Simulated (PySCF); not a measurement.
Someone meant to run WB97X/6-31G run with PySCF on C₄H₈Ge, singlet, geometry from GFN2-xTB.

The PySCF input:
```python
from pyscf import gto, scf, dft

mol = gto.M(
    atom='''
Ge    0.06714328   -0.36008151    0.35911116
C    -1.65892011    0.09171528   -0.43344290
C    -2.67696342    0.60286026    0.23863525
C     1.49751177    0.73110440   -0.39917864
C     2.52487500    0.24850321   -1.07810630
H    -0.02333273   -0.14739209    1.84640112
H     0.39487680   -1.80899245    0.11701245
H    -1.76276970   -0.07949601   -1.49840629
H    -3.61756046    0.85458715   -0.22905826
H    -2.61109126    0.78944731    1.29954179
H     1.41649421    1.80217049   -0.25584763
H     3.29654041    0.87895534   -1.49512585
H     2.63923820   -0.81177043   -1.24351881
''',
    basis='6-31g',
    verbose=4,
)

mf = dft.RKS(mol)
mf.xc = 'wb97x'
mf.omega = 0.5669
mf.kernel()
```

It wrote (shortened):

```
PySCF version 2.14.0

[INPUT] verbose = 4
[INPUT] num. atoms = 13
[INPUT] num. electrons = 64
[INPUT] charge = 0
[INPUT] spin (= nelec alpha-beta = 2S) = 0
[INPUT] symmetry False subgroup None
[INPUT] Mole.unit = angstrom
[INPUT] Symbol           X                Y                Z      unit          X                Y                Z       unit  Magmom
[INPUT]  1 Ge     0.067143280000  -0.360081510000   0.359111160000 AA    0.126882410305  -0.680455436420   0.678621740675 Bohr   0.0
[INPUT]  2 C     -1.658920110000   0.091715280000  -0.433442900000 AA   -3.134904670433   0.173316760638  -0.819088371637 Bohr   0.0
[INPUT]  3 C     -2.676963420000   0.602860260000   0.238635250000 AA   -5.058727709279   1.139240782784   0.450955266167 Bohr   0.0
[INPUT]  4 C      1.497511770000   0.731104400000  -0.399178640000 AA    2.829887113613   1.381587084464  -0.754338304376 Bohr   0.0
[INPUT]  5 C      2.524875000000   0.248503210000  -1.078106300000 AA    4.771322248761   0.469603007975  -2.037325640168 Bohr   0.0
[INPUT]  6 H     -0.023332730000  -0.147392090000   1.846401120000 AA   -0.044092469438  -0.278530683027   3.489192432890 Bohr   0.0
[INPUT]  7 H      0.394876800000  -1.808992450000   0.117012450000 AA    0.746209004945  -3.418500291906   0.221121483664 Bohr   0.0
[INPUT]  8 H     -1.762769700000  -0.079496010000  -1.498406290000 AA   -3.331151953682  -0.150225686896  -2.831577511426 Bohr   0.0
[INPUT]  9 H     -3.617560460000   0.854587150000  -0.229058260000 AA   -6.836198508456   1.614935663073  -0.432857377969 Bohr   0.0
[INPUT] 10 H     -2.611091260000   0.789447310000   1.299541790000 AA   -4.934247367646   1.491839205675   2.455778070527 Bohr   0.0
[INPUT] 11 H      1.416494210000   1.802170490000  -0.255847630000 AA    2.676786113932   3.405608655873  -0.483481950319 Bohr   0.0
[INPUT] 12 H      3.296540410000   0.878955340000  -1.495125850000 AA    6.229558533461   1.660984868324  -2.825378378258 Bohr   0.0
[INPUT] 13 H      2.639238200000  -0.811770430000  -1.243518810000 AA    4.987437375490  -1.534023788720  -2.349909981645 Bohr   0.0

nuclear repulsion = 323.337490315766
number of shells = 47
number of NR pGTOs = 210
number of NR cGTOs = 79
basis = 6-31g
ecp = {}

******** <class 'pyscf.dft.rks.RKS'> ********
method = RKS
initial guess = minao
damping factor = 0
level_shift factor = 0
DIIS = <class 'pyscf.scf.diis.CDIIS'>
diis_start_cycle = 1
diis_space = 8
diis_damp = 0
SCF conv_tol = 1e-09
SCF conv_tol_grad = None
SCF max_cycles = 50
direct_scf = True
direct_scf_tol = 1e-13
XC library pyscf.dft.libxc version 7.1.2
    S. Lehtola, C. Steigemann, M. J. T. Oliveira, and M. A. L. Marques,  SoftwareX 7, 1–5 (2018)
XC functionals = wb97x
    J.-D. Chai and M. Head-Gordon,  J. Chem. Phys. 128, 084106 (2008)
radial grids:
    Treutler-Ahlrichs [JCP 102, 346 (1995); DOI:10.1063/1.469408] (M4) radial grids

becke partition: Becke, JCP 88, 2547 (1988); DOI:10.1063/1.454033
pruning grids: <function nwchem_prune>
grids dens level: 3
symmetrized grids: False
atomic radii adjust function: <function treutler_atomic_radii_adjust>
small_rho_cutoff = 0
Set gradient conv threshold to 3.16228e-05
Initial guess from minao.
tot grids = 155576
init E= -2233.75405222406
  HOMO = -0.312654110124059  LUMO = -0.0233481475469595  gap/eV = 7.87242
cycle= 1 E= -2233.761477811  delta_E= -0.00743  |g|= 0.252  |ddm|= 3.17
  HOMO = -0.392567110749698  LUMO = 0.0970101608973231  gap/eV = 13.32208
cycle= 2 E= -2233.7880355416  delta_E= -0.0266  |g|= 0.0726  |ddm|= 0.467
  HOMO = -0.400904901060559  LUMO = 0.0947865904849587  gap/eV = 13.48845
cycle= 3 E= -2233.78971986196  delta_E= -0.00168  |g|= 0.0465  |ddm|= 0.145
  HOMO = -0.396690531144062  LUMO = 0.0987710894044178  gap/eV = 13.48220
cycle= 4 E= -2233.79005541543  delta_E= -0.000336  |g|= 0.00474  |ddm|= 0.0382
  HOMO = -0.395882896676711  LUMO = 0.099488327028904  gap/eV = 13.47974
cycle= 5 E= -2233.79006326742  delta_E= -7.85e-06  |g|= 0.00153  |ddm|= 0.00976
  HOMO = -0.396182837765482  LUMO = 0.0992381135307312  gap/eV = 13.48109
cycle= 6 E= -2233.79006411081  delta_E= -8.43e-07  |g|= 0.000342  |ddm|= 0.0026
  HOMO = -0.396168379931757  LUMO = 0.0992624706018841  gap/eV = 13.48136
cycle= 7 E= -2233.7900641523  delta_E= -4.15e-08  |g|= 0.000129  |ddm|= 0.000592
  HOMO = -0.396148192554796  LUMO = 0.0992814843325429  gap/eV = 13.48133
cycle= 8 E= -2233.79006415894  delta_E= -6.64e-09  |g|= 3.44e-05  |ddm|= 0.00022
  HOMO = -0.396151758458274  LUMO = 0.0992781965932448  gap/eV = 13.48134
cycle= 9 E= -2233.79006415954  delta_E= -6.02e-10  |g|= 6.18e-06  |ddm|= 9.34e-05
  HOMO = -0.39615152148229  LUMO = 0.0992783491220868  gap/eV = 13.48133
Extra cycle  E= -2233.79006415958  delta_E= -3.77e-11  |g|= 2.79e-06  |ddm|= 1.57e-05
converged SCF energy = -2233.79006415958
```

Q: Why isn't this the intended calculation, and what should change?

A: Omega was given in inverse ångström, but PySCF reads inverse bohr. The run ends without an error, but with the wrong result: -2233.79006 Eh against -2233.78823 Eh for the correct input (-1.15 kcal/mol). Mend: drop the line or give bohr^-1.
```diff
 mf.xc = 'wb97x'
-mf.omega = 0.5669
 mf.kernel()
```
